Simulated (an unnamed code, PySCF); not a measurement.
**Ce(CH3)3 in two programs**

Ce(CH3)3 (singlet in the valence; each metal's 4f electrons, 1 of them, lie in its core potential, out of spins and levels), relaxed with PySCF 2.14.0, RKS r2SCAN, Ce lcecp-1-SVP with ECP47, C def2-SVP, H def2-SVP; non-relativistic Hamiltonian with scalar-relativistic core potentials where named; density fitting; no spin-orbit coupling:

```xyz
13

Ce    0.0000    0.0000   -0.9597
C     2.2700    0.0007    0.0238
H     3.0839    0.2048   -0.7020
H     2.3535    0.7796    0.8082
H     2.5178   -0.9637    0.5108
C    -1.1356    1.9655    0.0238
H    -1.7193    2.5684   -0.7020
H    -1.8519    1.6484    0.8082
H    -0.4244    2.6623    0.5108
C    -1.1343   -1.9662    0.0238
H    -1.3646   -2.7731   -0.7020
H    -0.5016   -2.4280    0.8082
H    -2.0935   -1.6987    0.5108
```

There the HOMO–LUMO gap is 3.36 eV. The 4f levels lie in the core potential and are missing.

The same geometry by the unnamed code (PBE, PAW with the 4f shell of lanthanides and the 5f shell of actinides in the valence, a periodic box with 9 Å of vacuum; gaps over both spins; site moments in spheres, but by Gaussian weights under spin-orbit coupling, so that the two can't be compared; unpaired electrons at the start: 1, along z under spin-orbit coupling; the open shells may stand above their lowest state):

```tsv
spin-orbit coupling	U on f (eV)	gap (eV)	spin moment on Ce1 (μB)	orbital moment of its f shell (μB)	largest force component (eV/Å)
without	0	0.38	0.95	–	0.29
```

Question: What does the run without spin-orbit coupling and with U = 5 eV give?

Answer: gap (eV): 2.81, spin moment on Ce1 (μB): 0.95, largest force component (eV/Å): 0.16. It took 49 s on 2 threads of AMD EPYC 9R45 (Zen 5) (shared host), peak memory 1.5 GiB.

Semilocal functionals tend to give orbital moments well under those of Hund's rules.

Without U the plane-wave gap ends on 4f levels, which the Gaussian run lacks; U moves filled and empty 4f levels apart, though the lowest empty ones can remain 4f.

The spin-orbit runs use fully relativistic datasets of their own, so changes of a few hundredths of an eV needn't come from the coupling.

No frequency check is given that shows the relaxed geometry to be a minimum. An lcecp potential fixes the number of 4f electrons, so in runs with it no electron can move into or out of that shell.
